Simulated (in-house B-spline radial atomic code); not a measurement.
# How G0W0 and RPA depend on the start: Ra8+

Configuration [Xe] 4f14 5d10 6s2. Computed with an all-electron radial atomic-structure program (B-spline basis): all electrons, scalar-relativistic (spin-free one-electron X2C), finite nucleus, each spin shell either full or empty, empty states to l = 9 with an (l + 1/2)⁻⁴ tail; G0W0 by contour deformation at full frequency.

Without the two-electron picture change, the correlation of inner shells comes somewhat too large for so heavy an element.

| start | mean-field 6s (eV) | G0W0 (eV) | QP weight | RPA correlation (Eh) |
| --- | --- | --- | --- | --- |
| Hartree-Fock | -124.72 | -127.34 | 0.981 | -7.0257 |
| LDA VWN5 | -121.42 | -127.78 | 0.973 | -7.4361 |
| PBE | -120.77 | -127.71 | 0.973 | -7.4302 |
| PBE0 | -122.06 | -127.59 | 0.975 | -7.3216 |
| r2SCAN | -120.66 | -127.67 | 0.974 | -7.3579 |
| HSE06 | -121.65 | -127.62 | 0.975 | -7.3277 |
| B3LYP (VWN-RPA) | -122.08 | -127.68 | 0.975 | -7.3441 |
| SCAN | -120.86 | -127.65 | 0.974 | -7.3614 |
| TPSS | -120.39 | ? | ? | ? |
| BHandHLYP | -123.40 | -127.54 | 0.978 | -7.2188 |
| CAM-B3LYP | -123.89 | -127.62 | 0.977 | -7.3105 |
| LC-wPBE | -125.22 | -127.54 | 0.978 | -7.3303 |
| wB97X | -124.58 | -127.47 | 0.978 | -7.299 |
| PBEsol | -120.88 | ? | ? | ? |
| BLYP | -120.86 | -127.77 | 0.973 | -7.4312 |
| r2SCAN0 | -122.07 | -127.58 | 0.976 | -7.2718 |
| LDA exchange-only | -119.74 | -127.85 | 0.973 | -7.4354 |

(1) What G0W0 level, weight and RPA correlation energy follow from the TPSS start?

(2) What G0W0 level, weight and RPA correlation energy follow from the PBEsol start?

(3) How much of the dependence on the start does G0W0 remove?

Answers

(1) G0W0 level -127.70 eV, weight 0.973, RPA correlation -7.4136 hartree.

(2) G0W0 level -127.72 eV, weight 0.973, RPA correlation -7.4327 hartree.

(3) The mean-field levels span 5.48 eV and the G0W0 levels 0.51 eV. Against 124 ± 2.2 eV (NIST, tabulated theory) the G0W0 removal energies are off by +3.34 to +3.85 eV, with spin-orbit coupling, Breit and QED terms left out.

Cost: 17 timed runs behind this needed 18 to 26 s of wall time each (median 23 s), on one thread (processor not recorded).
